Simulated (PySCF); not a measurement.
Isomers of C9H11N, from PBE0-D3(BJ)/def2-SVP geometry optimisation, gas phase in PySCF 2.14.0. One conformer each, no zero-point energy, no frequencies.

Question: Which is lower in electronic energy at this level?
A. `[CH3:1][C:2]([CH3:3])=[N:4][c:5]1[cH:6][cH:7][cH:8][cH:9][cH:10]1` with C2–N4–C5–C6 112°: A = 3371, B = 780.8, C = 721.0 MHz, dipole 2.27 D
B. `[CH2:1]=[CH:2][c:3]1[cH:4][cH:5][cH:6][cH:7][c:8]1[CH2:9][NH2:10]` with C1–C2–C3–C4 -32°, C7–C8–C9–N10 109°, C8–C9–N10–H 62° and -54°: A = 1692, B = 1326, C = 791.3 MHz, dipole 1.17 D

Answer: A. That is `CC(C)=Nc1ccccc1`, 11.1 kcal/mol below the other.

| SMILES | mapped SMILES | E (Eh) | relative (kcal/mol) | relative (kJ/mol) | dipole (D) |
| --- | --- | --- | --- | --- | --- |
| CC(C)=Nc1ccccc1 | [CH3:1][C:2]([CH3:3])=[N:4][c:5]1[cH:6][cH:7][cH:8][cH:9][cH:10]1 | -403.57224 | 0.0 | 0.0 | 2.27 |
| C=Cc1ccccc1CN | [CH2:1]=[CH:2][c:3]1[cH:4][cH:5][cH:6][cH:7][c:8]1[CH2:9][NH2:10] | -403.55451 | 11.1 | 46.5 | 1.17 |

As drawn, the lower has a C=N bond, which the higher lacks; the higher has an N–H bond and a C=C bond outside aromatic rings, which the lower lacks.

Of two timed runs behind this (PBE0-D3(BJ)/def2-SVP geometry optimisation; inputs of 21 atoms), the shorter took 2.1 min of wall time and the longer 4.4 min, on one thread (processor not recorded).
